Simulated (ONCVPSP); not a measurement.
# Building the ONCV potential for mendelevium (Md) (PBE, scalar-relativistic).

Md, optimised norm-conserving Vanderbilt (ONCV), made with ONCVPSP 4.0.1 (PBE, scalar-relativistic). Core [Xe] 4f14 5d10, reference 5f13 6s2 6p6 7s1 (charge +1). Waves: 6s+7s: rc 1.85 bohr, ncon 4, nbas 7, qcut 7.6 1/bohr, 2 projectors; 6p: rc 2.25 bohr, ncon 3, nbas 7, qcut 6.7 1/bohr, 3 projectors, debl 2.1 Ha; d scattering state at 0.28 Ha: rc 1.85 bohr, ncon 3, nbas 6, qcut 4.8 1/bohr, 2 projectors, debl 3 Ha; 5f: rc 1.25 bohr, ncon 3, nbas 8, qcut 15.5 1/bohr, 1 projector. Local part: polynomial inside 1.25 bohr (lpopt 5, dvloc0 6 Ha). Core correction: Teter function, fcfact 2.25, rcfact 1.55.

In the d channel the program set the typed energies aside and used 0.050, 3.050 Ha.

Poles of the logarithmic derivatives, all-electron (AE) and pseudo (PS). s: poles at -2.1 (AE) and -2.1, 3.7 (PS) Ha. p: poles at -0.8, 4.4 (AE) and -0.8, 4.4 (PS) Ha. d: poles at 2.5 (AE) and 2.5 (PS) Ha. f: poles at 1.2 (AE) and 1.3 (PS) Ha. Test radii: s 1.87, p 2.28, d 1.87, f 1.27 bohr.

* Cutoffs needed: 80 Ha and 91 Ha (the cutoffs (Ha) at which the residual kinetic energy of the hardest occupied pseudo-wave falls to 1 and 0.1 mHa per electron)
* Ghost test: no bound ghost flagged; GHOST(+) flagged for s at 100.5 eV, p at 281.8 eV
* Largest excitation error: +53 meV (all-electron minus pseudo) for 5f12 6s2 6p6 7s2, out of 4 test configurations
* rms error of d²Exc/dni dnj: 3.65 mHa without and 1.40 mHa with the model core

Timing: the ONCVPSP run behind this needed 5.7 s (wall time) on one thread (processor not recorded).
